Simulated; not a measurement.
Isolated molecules relaxed with PBE0-D4/def2-TZVP; ΔE leaves out vibrations. CCSD(T)/CBS is the MP2 limit (def2-TZVPP, def2-QZVPP) plus CCSD(T) − MP2 in def2-TZVPP, frozen cores. DFT in def2-TZVPP. For Ga outer-core shells are correlated without core-valence functions, which leaves a few kJ/mol of doubt a bond. Scalar relativity is left out up to krypton. Each species was taken in one conformer, which may not be the lowest.

Consider the redistribution: `[SiH3][B](Cl)[GaH2]` + `CBP` → `CBB([SiH3])Cl` + `[PH2][GaH2]`.

Q: Is it downhill or uphill in electronic energy at CCSD(T)/CBS, and by how much? (An estimate is asked.)

A: The calculation gave: Downhill: ΔE = -23.2 kJ/mol.

Q: What do these levels give: PBE-D4, r2SCAN-D4, PBE0-D4, ωB97M-V, B2PLYP, PBE, PBE0, MP2/def2-TZVPP, CCSD(T)/def2-TZVPP, MP2/def2-QZVPP, SCS-MP2/def2-QZVPP, CCSD/CBS(def2)? (Estimate.)

A: the program gave: PBE-D4 -24.6, r2SCAN-D4 -27.3, PBE0-D4 -27.2, ωB97M-V -28.0, B2PLYP -27.3, PBE -25.1, PBE0 -27.5, MP2/def2-TZVPP -25.2, CCSD(T)/def2-TZVPP -24.6, MP2/def2-QZVPP -24.4, SCS-MP2/def2-QZVPP -25.3, CCSD/CBS(def2) -24.9 kJ/mol.

Largest T1 diagnostic among the species: 0.015.

In def2-TZVPP, CCSD(T) changes the Hartree–Fock value by +9.9 kJ/mol (the triples alone add +1.7 kJ/mol) and MP2 changes it by +9.4 kJ/mol.

Wall-clock times of runs on species here (6 to 12 atoms): PBE-D4/def2-TZVPP single point (4 runs), 1.1 to 3.9 s each; PBE0-D4/def2-TZVP vibrational analysis (3 runs), 62 s to 3.2 min each. They ran on 2 to 4 threads of various AMD EPYC, Arm Neoverse and Intel Xeon processors. The hosts were shared, and the program was a development build.
